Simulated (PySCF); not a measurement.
Compound: trans-Sn(NCMe)2F4, C₄H₆F₄N₂Sn.
Structure used (PBE0-D3(BJ)/def2-SVP), in Å, numbered top down from 1:
```xyz
17
C4H6F4N2Sn angstrom
Sn     0.0988    0.0027    0.0031
N      0.0829   -0.0052    2.2915
C      0.0205   -0.0086    3.4395
C     -0.0609   -0.0120    4.8825
H      0.4350    0.8835    5.2829
H      0.4369   -0.9082    5.2791
H     -1.1157   -0.0134    5.1919
N      0.0692    0.0261   -2.2847
C      0.0026    0.0162   -3.4325
C     -0.0813    0.0058   -4.8753
H     -0.7173   -0.8292   -5.2017
H      0.9239   -0.1148   -5.3034
H     -0.5152    0.9529   -5.2268
F      2.0383    0.0108    0.0003
F     -1.8427   -0.0128    0.0135
F      0.0863    1.9429    0.0152
F      0.1100   -1.9375   -0.0149
```

Computed with TDDFT wB97X-D/def2-SVPD, vertical, gas phase, core orbitals frozen in the response, def2 core potentials past Kr in PySCF 2.14.0, density-fitted response routines. Spin–orbit coupling is left out.

Transition dipole moments from the ground state, in atomic units and in the frame of the coordinates above (overall signs are arbitrary), for the states with f of 0.002 or more among the lowest 6:

```
state  E (eV)      μx      μy      μz
   S5   7.898  -0.085  -0.533  -0.009
   S6   7.899  -0.534   0.083   0.007
```

Q: What oscillator strength does each state have?

A: f = (2/3) ΔE |μ|² with ΔE in hartree (27.2114 eV).

| state | \|μ\|² (au) | \|μ\| (D) | f |
| --- | --- | --- | --- |
| S5 | 0.291 | 1.37 | 0.056 |
| S6 | 0.292 | 1.37 | 0.057 |

Q: How is the summed strength of these states shared among x, y and z?

A: (2/3) Σ ΔE μα² gives 0.057 for x, 0.056 for y and 0.000 for z, 0.113 in all.

Q: What peak molar absorption coefficient would the strongest computed level give as a lone Gaussian band 0.5 eV wide at half height?

A: ε(max) = 2.175×10⁸ f / FWHM, with the width in cm⁻¹. S5/S6 (f summed): 2.175×10⁸ × 0.1129 / 4033 ≈ 6100 L mol⁻¹ cm⁻¹.

S5/S6 coincide within about 0.01 eV; within a degenerate level the directions of the single components are arbitrary.

The TDDFT wB97X-D/def2-SVPD run behind this (17 atoms in its input) needed 6.2 min on one thread of AMD EPYC, with a peak memory of 1.6 GiB. The host was shared with other jobs.
